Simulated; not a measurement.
A set of 12 reactions (redistribution), with CCSD(T)/CBS values in kJ/mol:

```json
{"reaction": "`C[SiH2][SiH]1C=N1` + `BrC[SiH2]Br` → `C[SiH2][SiH2]Br` + `BrC[SiH]1C=N1`", "ΔE": "10.3"}
{"reaction": "`N[SiH2]C(N)[SiH3]` + `[ZnH2]` → `N[SiH3]` + `N[CH]([SiH3])[ZnH]`", "ΔE": "24.9"}
{"reaction": "`CN[SiH](O)Br` + `[F][Zr]([F])([Cl])[SeH]` → `CN[SiH](F)Br` + `[OH][Zr]([F])([Cl])[SeH]`", "ΔE": "-9.2"}
{"reaction": "`C[N](C)[Sn]([OH])([N](C)C)[N](C)C` + `O[SiH2]C#[C][GeH3]` → `C[N](C)[SnH]([N](C)C)[N](C)C` + `O[SiH2]C#[C][GeH2][OH]`", "ΔE": "9.1"}
{"reaction": "`C[Se][SiH3]` + `F[CH2][GeH2][Br]` → `FC[Se][SiH3]` + `[CH3][GeH2][Br]`", "ΔE": "-26.3"}
{"reaction": "`C=[CH][Ge]([F])([F])[F]` + `O=C=NBCl` → `O=C=[N][Ge]([F])([F])[F]` + `C=CBCl`", "ΔE": "48.7"}
{"reaction": "`C[Se][SiH3]` + `C#CC(=C)[SiH3]` → `C#C[Se][SiH3]` + `C=C(C)[SiH3]`", "ΔE": "20.1"}
{"reaction": "`F[SiH]1[SiH2][Se]1` + `C[Si](C)(F)C#N` → `C[SiH]1[SiH2][Se]1` + `C[Si](F)(F)C#N`", "ΔE": "-19.3"}
{"reaction": "`[ZnH][Br]` + `CN(C)[Si]O` → `C[N](C)[Zn][Br]` + `O[SiH]`", "ΔE": "124.1"}
{"reaction": "`C[Se][SiH3]` + `[CH3][AlH][BH]S` → `C[Se][AlH][BH]S` + `C[SiH3]`", "ΔE": "-71.1"}
{"reaction": "`[NH2][In]([NH2])[SH]` + `C[N](C)[InH][SH]` → `C[N](C)[In]([NH2])[NH2]` + `[SH][InH][SH]`", "ΔE": "9.3"}
{"reaction": "`C[SiH2][SiH]1C=N1` + `BBO` → `O[SiH]1C=N1` + `BB[SiH2]C`", "ΔE": "36.3"}
```

Program: an electronic-structure code. Geometries: PBE0-D4/def2-TZVP. ΔE: electronic, gas phase. CBS: MP2 limit from def2 TZ/QZ plus the TZ coupled-cluster correction, frozen cores. This one scheme is used for every species. DFT in def2-TZVPP. B3LYP here is the variant with VWN-RPA as its local correlation; programs differ in this. def2 core potentials past Kr. For Br, Ge, In, Se, Sn, Zr outer-core shells are correlated without core-valence functions, which leaves a few kJ/mol of doubt a bond. Scalar relativity is left out up to krypton. Each species was taken in one conformer, which may not be the lowest.

(1) Give the mean, mean absolute and largest difference (level minus CCSD(T)/CBS, kJ/mol) for: PBE-D4, r2SCAN-D4, ωB97X-V, ωB97M-V, B2PLYP, PBE, r2SCAN, B3LYP, HF/def2-TZVPP, MP2/def2-TZVPP, CCSD/def2-TZVPP, CCSD(T)/def2-TZVPP, HF/CBS(def2), MP2/CBS(def2). (An estimate is asked.)

The largest T1 diagnostic in the set is 0.016, for `[ZnH2]` (customary mark 0.02).

CCSD(T)/CBS is a level of theory with its own doubt, and the functionals carry their triple-zeta basis error, so these figures describe this set and don't rank the functionals.

Answers

(1) The calculation gave: 
```csv
level,mean,mean absolute,largest
PBE-D4,3.8,4.3,11.0
r2SCAN-D4,2.0,3.6,13.7
ωB97X-V,0.9,3.1,6.2
ωB97M-V,1.3,3.8,12.3
B2PLYP,0.7,1.9,-4.7
PBE,3.2,4.8,10.2
r2SCAN,1.9,3.7,13.0
B3LYP,1.8,3.6,5.8
HF/def2-TZVPP,-2.6,5.5,-14.8
MP2/def2-TZVPP,-1.1,2.5,-6.1
CCSD/def2-TZVPP,-1.3,2.0,-6.6
CCSD(T)/def2-TZVPP,-0.5,2.2,-5.6
HF/CBS(def2),-2.9,5.6,-16.3
MP2/CBS(def2),-0.6,1.3,-3.1
```

Wall times of runs on species here (3 to 30 atoms): PBE-D4/def2-TZVPP single point (45 runs), 0.4 to 16 s each on 2 to 11 threads, plus one NVIDIA H100 GPU for 7 of the runs; r2SCAN-D4/def2-TZVPP single point (45 runs), 0.8 to 22 s each on 2 to 11 threads, plus one NVIDIA H100 GPU for 7 of the runs; B97M-V/def2-TZVPP single point (30 runs), 1.1 to 28 s each on 2 to 11 threads, plus one NVIDIA H100 GPU for 4 of the runs; wB97M-V/def2-TZVPP single point (45 runs), 1.2 to 55 s each on 2 to 11 threads, plus one NVIDIA H100 GPU for 7 of the runs; PBE0-D4/def2-TZVP relaxation (45 runs), 2.1 s to 3.4 min each on 2 to 11 threads, plus one NVIDIA H100 GPU for 9 of the runs; PBE0-D4/def2-TZVP vibrational analysis (27 runs), 6 s to 6.3 min each on 2 to 4 threads, plus one NVIDIA H100 GPU for 2 of the runs. They ran on various AMD EPYC, Arm Neoverse and Intel Xeon processors (where recorded). Some hosts and some GPUs were shared, and the program was a development build.
